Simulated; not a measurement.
Reactions of C3H6BNO (`BC(=C=N)OC`).

Computed with an electronic-structure code on PBE0-D4/def2-TZVP structures; ΔE is electronic, products minus reactants. CCSD(T)/CBS is the MP2 limit (def2-TZVPP, def2-QZVPP) plus CCSD(T) − MP2 in def2-TZVPP, frozen cores. This one scheme is used for every species, atoms too. For atomizations the MP2-based limit and the directly extrapolated one differ by several kJ/mol either way, and by 10 to 25 for some Ge, Se and Sn compounds, so smaller differences from it don't rank the levels. DFT in def2-TZVPP. B3LYP here is the variant with VWN-RPA as its local correlation; programs differ in this. No spin–orbit coupling; open shells (•) take unrestricted orbitals. Spin–orbit coupling would lower the free atoms: a little for B, C, O. For Se outer-core shells are correlated without core-valence functions, so the limit isn't a true one: a few kJ/mol of doubt a bond, and 10 to 20 or more in all where bonds break to atoms. Scalar relativity is left out up to krypton. Each species was taken in one conformer, which may not be the lowest. Close contacts that the SMILES don't draw, and that count in the energies: O···B 1.66 Å in `BC(=O)N=C`.

```
                                                            reaction  CCSD(T)/CBS(def2) (kJ/mol)
            `BC(=C=N)OC` + `C[NH][ZnH]` → `B[N](C)[ZnH]` + `COC=C=N`                           ?
                   `BC(=C=N)OC` + `C=NC=O` → `BC(=O)N=C` + `COC=C=N`                          73
                           `BC(=C=N)OC` → B• + 3 C• + 6 H• + N• + O•                           ?
         `BC(=C=N)OC` + `C=C[SiH](O)F` → `BO[SiH](F)C=C` + `COC=C=N`                         -66
`BC(=C=N)OC` + `[SiH3][SiH2][SeH]` → `B[Se][SiH2][SiH3]` + `COC=C=N`                         -21
             `BC(=C=N)OC` + `OCC(F)(F)F` → `BOCC(F)(F)F` + `COC=C=N`                         -71
                 `BC(=C=N)OC` + `O[SiH2]S` → `BO[SiH2]S` + `COC=C=N`                         -63
                                 `BC(=C=N)OC` + H₂ → `COC=C=N` + BH₃                          57
                                          `BC(=C=N)OC` → `CB1COC=N1`                           ?
```

Problem. Fill in the missing values. (Best estimate.)

Solution. Computed: `BC(=C=N)OC` + `C[NH][ZnH]` → `B[N](C)[ZnH]` + `COC=C=N`: -93.7 kJ/mol; `BC(=C=N)OC` → B• + 3 C• + 6 H• + N• + O•: +4794.9 kJ/mol; `BC(=C=N)OC` → `CB1COC=N1`: -285.9 kJ/mol.

Largest T1 diagnostic: 0.018, for `BC(=O)N=C`.

Wall-clock times of runs on species here (2 to 12 atoms): CCSD(T)/def2-QZVPP single point (2 runs), 0.15 to 4.6 s each on 2 threads; PBE0-D4/def2-TZVPP single point (17 runs), 0.05 to 4.7 s each on 2 to 4 threads; MP2/def2-QZVPP single point (13 runs), 5.5 to 46 s each on 2 to 4 threads; PBE0-D4/def2-TZVP relaxation (17 runs), 0.15 to 74 s each on 2 to 4 threads; CCSD(T)/def2-TZVPP single point (15 runs), 0.1 s to 8.4 min each on 2 to 4 threads; PBE0-D4/def2-TZVP vibrational analysis (14 runs), 0.15 s to 3.8 min each on 2 to 4 threads. They ran on various AMD EPYC, Arm Neoverse and Intel Xeon processors (where recorded). Some hosts were shared, so the times are rough. The program was a development build.
